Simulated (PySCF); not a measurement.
**`CC#C[P@@H](=S)C(C)(C)C`: 4 charge schemes on one density**

Species: C₇H₁₃PS.
Geometry (GFN2-xTB, Å), atoms numbered from 1 in this order:
```xyz
22
C7H13PS angstrom
C      3.805    0.909    0.901
C      2.638    0.281    0.334
C      1.644   -0.174   -0.179
P      0.290   -1.125   -0.772
S      0.378   -3.003   -0.329
C     -1.231   -0.180   -0.249
C     -1.322   -0.294    1.268
C     -2.416   -0.861   -0.924
C     -1.097    1.271   -0.695
H      4.485    0.145    1.277
H      4.317    1.498    0.141
H      3.515    1.562    1.724
H      0.341   -0.830   -2.141
H     -1.357   -1.343    1.563
H     -0.450    0.163    1.737
H     -2.218    0.200    1.639
H     -2.447   -1.917   -0.653
H     -2.334   -0.787   -2.009
H     -3.352   -0.398   -0.615
H     -1.996    1.826   -0.431
H     -0.243    1.744   -0.213
H     -0.962    1.333   -1.775
```

Density: PBE0/pcSseg-1 (PySCF); schemes: Mulliken, IAO, Hirshfeld and ESP-fitted. Isolated species at its GFN2-xTB geometry, gas phase.

Q: Which atoms carry the lowest charge in the Mulliken, IAO, Hirshfeld and ESP-fitted schemes?

A: The schemes don't all agree: Mulliken C6 (-0.791); IAO S5 (-0.587); Hirshfeld S5 (-0.306); ESP-fitted C1 (-0.570).

Q: Which atoms carry the highest charge in the Mulliken, IAO, Hirshfeld and ESP-fitted schemes?

A: The schemes don't all agree: Mulliken P4 (+0.554); IAO P4 (+0.977); Hirshfeld P4 (+0.327); ESP-fitted C6 (+0.489).

Q: What partial charge does each atom carry?

A: In e:

| atom | environment | Mulliken | IAO | Hirshfeld | ESP-fitted |
| --- | --- | --- | --- | --- | --- |
| C1 | propargylic carbon | -0.177 | -0.442 | -0.087 | -0.570 |
| C2 | alkyne carbon | -0.261 | +0.036 | +0.003 | +0.208 |
| C3 | alkyne carbon | -0.225 | -0.378 | -0.128 | -0.213 |
| P4 | phosphorus bonded to 2 C, S and H | +0.554 | +0.977 | +0.327 | -0.098 |
| S5 | sulfur bonded to P | -0.359 | -0.587 | -0.306 | -0.299 |
| C6 | sp3 carbon bound to phosphorus | -0.791 | -0.138 | -0.006 | +0.489 |
| C7 | methyl carbon | -0.137 | -0.423 | -0.123 | -0.447 |
| C8 | methyl carbon | -0.137 | -0.423 | -0.120 | -0.443 |
| C9 | methyl carbon | -0.146 | -0.420 | -0.120 | -0.512 |
| H10 | methyl hydrogen | +0.163 | +0.183 | +0.070 | +0.207 |
| H11 | methyl hydrogen | +0.159 | +0.181 | +0.069 | +0.195 |
| H12 | methyl hydrogen | +0.157 | +0.180 | +0.068 | +0.201 |
| H13 | P–H hydrogen | +0.079 | -0.053 | +0.001 | +0.153 |
| H14 | methyl hydrogen | +0.136 | +0.155 | +0.034 | +0.124 |
| H15 | methyl hydrogen | +0.123 | +0.142 | +0.035 | +0.129 |
| H16 | methyl hydrogen | +0.120 | +0.141 | +0.044 | +0.122 |
| H17 | methyl hydrogen | +0.138 | +0.156 | +0.035 | +0.115 |
| H18 | methyl hydrogen | +0.114 | +0.137 | +0.040 | +0.118 |
| H19 | methyl hydrogen | +0.123 | +0.144 | +0.046 | +0.128 |
| H20 | methyl hydrogen | +0.123 | +0.146 | +0.046 | +0.143 |
| H21 | methyl hydrogen | +0.131 | +0.147 | +0.034 | +0.127 |
| H22 | methyl hydrogen | +0.115 | +0.138 | +0.039 | +0.125 |

Mean size of the charges over all atoms: IAO 0.260 e, ESP-fitted 0.235 e, Mulliken 0.203 e, Hirshfeld 0.081 e. Each set sums to the total charge, 0, to within 0.001 e. The ESP scheme fits charges at the nuclei, held to the total charge, to the electrostatic potential on points at 1.4 to 2.0 times the van der Waals radii. The Hirshfeld scheme divides the density at each point in proportion to the densities of the neutral, spherically averaged free atoms.

Q: Sum the charges by element, for elements with more than one atom.

A: 
| element | atoms | Mulliken | IAO | Hirshfeld | ESP-fitted |
| --- | --- | --- | --- | --- | --- |
| C | 7 | -1.874 | -2.186 | -0.582 | -1.488 |
| H | 13 | +1.679 | +1.796 | +0.561 | +1.886 |

Q: How closely do the schemes follow one another over all atoms?

A: Correlation coefficient and root-mean-square difference: IAO with Hirshfeld 0.97, 0.226 e; Mulliken with IAO 0.75, 0.224 e; Mulliken with Hirshfeld 0.70, 0.197 e; IAO with ESP-fitted 0.59, 0.283 e; Hirshfeld with ESP-fitted 0.55, 0.235 e; Mulliken with ESP-fitted 0.13, 0.355 e.

The PBE0/pcSseg-1 NMR shielding run behind this (22 atoms in its input) needed 82 s (wall time) on one thread of Arm Neoverse N1, with a peak memory of 1.1 GiB. The host was shared, so the time is rough.
